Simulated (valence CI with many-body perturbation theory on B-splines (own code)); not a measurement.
## Pa⁵⁰⁺: calculated level list

Computed by valence CI with perturbative core correlation (CI+MBPT): five valence electrons over a frozen Dirac-Fock core [Kr], radial functions for each j: 7 s, 7 p, 8 d, 6 f, 4 g, 1 h, with the one-electron correlation potential Σ1 (screened to all orders), the two-electron term Σ2, the three-electron term Σ3, Breit, model QED; selected single and double excitations, second order for the rest (own B-spline code, finite nucleus).

The last digits are not significant, and no measured levels were compared; by estimate large intervals hold to a few tenths of a per cent, small ones and those within an open d or f shell to about a per cent. The list stops below the first excitations out of the core. Only levels of the ground parity were solved; by the run's estimate the other parity begins above the list, which can be wrong where configurations are misplaced.

Levels 1 to 35 of 35, with energies above the lowest level, (4d3/2^4 4d5/2) J=5/2. "Leading %" is the weight of the configuration and term that name the level; weights of strongly mixed levels are sums over their largest components and can fall short. In the jj column 3d3/2^4 stands for four electrons in 3d with j = 3/2. Lifetimes count E1, E2, E3, M1 and M2 decay at the calculated energies, and are blank where another channel may lead or the interval is too uncertain; long ones can be off by a factor of two.

| No. | Configuration | Term | J | E (cm⁻¹) | Leading % | g | Lifetime | Leading jj |
| --- | --- | --- | --- | --- | --- | --- | --- | --- |
| 1 | 4d⁵ | ²D | 5/2 | 0 | 27 | 1.248 |  | 4d3/2^4 4d5/2 (98 %) |
| 2 | 4d⁵ | ⁶S | 5/2 | 378940 | 32 | 1.329 | 599 ns | 4d3/2^3 4d5/2^2 (97 %) |
| 3 | 4d⁵ | ⁴G | 7/2 | 427220 | 30 | 1.170 | 1.31 μs | 4d3/2^3 4d5/2^2 (99 %) |
| 4 | 4d⁵ | ⁴D | 3/2 | 434320 | 38 | 1.130 | 620 ns | 4d3/2^3 4d5/2^2 (99 %) |
| 5 | 4d⁵ | ²H | 11/2 | 437390 | 46 | 1.096 |  | 4d3/2^3 4d5/2^2 (99 %) |
| 6 | 4d⁵ | ²G | 9/2 | 457800 | 35 | 1.131 | 1.04 ms | 4d3/2^3 4d5/2^2 (99 %) |
| 7 | 4d⁵ | ²D | 5/2 | 473260 | 38 | 1.124 | 37.2 μs | 4d3/2^3 4d5/2^2 (98 %) |
| 8 | 4d⁵ | ²F | 7/2 | 490150 | 40 | 1.062 | 29.1 μs | 4d3/2^3 4d5/2^2 (99 %) |
| 9 | 4d⁵ | ⁴P | 1/2 | 490340 | 35 | 1.735 | 188 μs | 4d3/2^3 4d5/2^2 (96 %) |
| 10 | 4d⁵ | ²D | 3/2 | 566120 | 65 | 0.805 | 8.43 μs | 4d3/2^3 4d5/2^2 (96 %) |
| 11 | 4d⁵ | ⁶S | 5/2 | 800660 | 38 | 1.336 | 309 ns | 4d3/2^2 4d5/2^3 (97 %) |
| 12 | 4d⁵ | ⁴D | 7/2 | 839110 | 52 | 1.211 | 536 ns | 4d3/2^2 4d5/2^3 (99 %) |
| 13 | 4d⁵ | ⁴G | 11/2 | 845120 | 51 | 1.095 | 798 ns | 4d3/2^2 4d5/2^3 (99 %) |
| 14 | 4d⁵ | ⁴G | 9/2 | 851310 | 64 | 1.144 | 800 ns | 4d3/2^2 4d5/2^3 (99 %) |
| 15 | 4d⁵ | ⁴D | 1/2 | 867750 | 79 | 0.425 | 428 ns | 4d3/2^2 4d5/2^3 (99 %) |
| 16 | 4d⁵ | ²I | 13/2 | 870190 | 100 | 1.070 | 4.04 μs | 4d3/2^2 4d5/2^3 (100 %) |
| 17 | 4d⁵ | ⁴P | 3/2 | 876490 | 54 | 1.162 | 327 ns | 4d3/2^2 4d5/2^3 (99 %) |
| 18 | 4d⁵ | ²F | 5/2 | 879790 | 42 | 1.020 | 576 ns | 4d3/2^2 4d5/2^3 (99 %) |
| 19 | 4d⁵ | ²H | 9/2 | 905560 | 52 | 1.104 | 513 ns | 4d3/2^2 4d5/2^3 (100 %) |
| 20 | 4d⁵ | ²G | 7/2 | 914030 | 61 | 0.985 | 1.62 μs | 4d3/2^2 4d5/2^3 (99 %) |
| 21 | 4d⁵ | ⁴F | 5/2 | 919990 | 65 | 1.053 | 473 ns | 4d3/2^2 4d5/2^3 (99 %) |
| 22 | 4d⁵ | ²D | 3/2 | 920500 | 82 | 0.865 | 1.23 μs | 4d3/2^2 4d5/2^3 (96 %) |
| 23 | 4d⁵ | ⁴P | 1/2 | 946690 | 49 | 1.744 | 669 ns | 4d3/2^2 4d5/2^3 (94 %) |
| 24 | 4d⁵ | ²G | 7/2 | 950500 | 48 | 1.030 | 964 ns | 4d3/2^2 4d5/2^3 (98 %) |
| 25 | 4d⁵ | ²G | 9/2 | 985860 | 81 | 1.104 | 1.77 μs | 4d3/2^2 4d5/2^3 (99 %) |
| 26 | 4d⁵ | ²P | 3/2 | 1042900 | 74 | 1.181 | 1.70 μs | 4d3/2^2 4d5/2^3 (98 %) |
| 27 | 4d⁵ | ²D | 5/2 | 1063100 | 82 | 1.178 | 1.06 μs | 4d3/2^2 4d5/2^3 (97 %) |
| 28 | 4d⁵ | ⁴P | 5/2 | 1269800 | 33 | 1.257 | 211 ns | 4d3/2 4d5/2^4 (98 %) |
| 29 | 4d⁵ | ²F | 7/2 | 1310000 | 28 | 1.183 | 305 ns | 4d3/2 4d5/2^4 (99 %) |
| 30 | 4d⁵ | ⁴D | 3/2 | 1320300 | 32 | 1.019 | 247 ns | 4d3/2 4d5/2^4 (99 %) |
| 31 | 4d⁵ | ²H | 11/2 | 1320800 | 53 | 1.075 | 396 ns | 4d3/2 4d5/2^4 (99 %) |
| 32 | 4d⁵ | ²G | 9/2 | 1345600 | 49 | 1.118 | 429 ns | 4d3/2 4d5/2^4 (99 %) |
| 33 | 4d⁵ | ²D | 5/2 | 1363700 | 56 | 1.110 | 394 ns | 4d3/2 4d5/2^4 (97 %) |
| 34 | 4d⁵ | ²G | 7/2 | 1377400 | 48 | 1.024 | 425 ns | 4d3/2 4d5/2^4 (99 %) |
| 35 | 4d⁵ | ²P | 1/2 | 1400400 | 41 | 1.404 | 421 ns | 4d3/2 4d5/2^4 (96 %) |

The ionisation energy to 4d⁴ ³P0 of the next ion comes out as 2838.5 eV (NIST: 2837 ± 4 eV (theoretical)). All 35 levels together are meant to be complete up to 1455800 cm⁻¹.

Timing: the calculation behind this took 3.8 min (wall time) on one thread of Arm Neoverse V1. The host was shared with other jobs, which can slow a run.
